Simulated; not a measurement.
Ionisation ladder of argon, from Ar I to Ar XVIII. Each ion is in the ground configuration listed by NIST, and IE = E(next ion) - E(this ion), with E = 0 for the bare nucleus. Calculated with a radial shooting solver on a logarithmic mesh with Libxc functionals: Dirac Kohn-Sham, exchange-only PBE, spin-unpolarised, spherical densities, finite nucleus; open shells fill j = l - 1/2 first; Fermi nuclear charge, rms radius 3.4274 fm.

species   configuration  IE, Delta-SCF (eV)  -e(HOMO) (eV)   HOMO  IE, NIST (eV)       kind  error (eV)
Ar I               [Ar]              14.967          9.248  3p3/2         15.760       exp.      -0.793
Ar II      [Ne] 3s2 3p5              27.469         20.968  3p3/2         27.630       exp.      -0.161
Ar III     [Ne] 3s2 3p4              41.332         34.194  3p3/2          40.74  semi-emp.      +0.597
Ar IV      [Ne] 3s2 3p3              56.351         48.662  3p3/2           59.6  semi-emp.      -3.229
Ar V       [Ne] 3s2 3p2              72.683         64.483  3p1/2           74.8  semi-emp.      -2.157
Ar VI      [Ne] 3s2 3p1              89.647         81.029  3p1/2          91.29       exp.      -1.643
Ar VII         [Ne] 3s2              124.25         115.00  3s1/2          124.4  semi-emp.        -0.2
Ar VIII        [Ne] 3s1              143.15         133.58  3s1/2         143.46  semi-emp.        -0.3
Ar IX              [Ne]              422.27         393.02  2p3/2          422.6  semi-emp.        -0.3
Ar X       [He] 2s2 2p5              482.63         452.00  2p3/2          479.8  semi-emp.        +2.9
Ar XI      [He] 2s2 2p4              545.68         513.72  2p3/2            540  semi-emp.        +5.3
Ar XII     [He] 2s2 2p3              611.27         578.06  2p3/2          619.0  semi-emp.        -7.7
Ar XIII    [He] 2s2 2p2              682.36         647.83  2p1/2          685.5  semi-emp.        -3.1
Ar XIV     [He] 2s2 2p1              752.77         717.24  2p1/2          755.1  semi-emp.        -2.4
Ar XV          [He] 2s2              855.84         825.46  2s1/2          855.5  semi-emp.        +0.3
Ar XVI         [He] 2s1              915.43         886.03  2s1/2         918.38     theory        -2.9
Ar XVII            [He]              4145.1         4010.9  1s1/2         4120.7     theory       +24.5
Ar XVIII            1s1              4398.8         4278.1  1s1/2         4426.2     theory       -27.5

Reference values: NIST Atomic Spectra Database (exp. = measured, semi-emp. = semi-empirical, theory = theoretical value adopted there). Errors are taken from the NIST values before rounding. The ionisation energy per charge of the ion left behind rises most, in proportion, at Ar XVII ([He]), from 57.214 to 243.83 eV. Against the entries that are not theoretical the mean signed error is -1.0 % and the largest -5.4 %. Spin polarisation and multiplet splitting are left out, so open shells lie too high by an amount that depends on their filling.

Beside tabulated values, note that spin-unpolarised runs miss the spin-polarisation part of the exchange energy of open shells.

Run times: 18 timed runs behind this needed 0.01 to 0.07 s of wall time each (median 0.04 s), on one thread (processor not recorded).
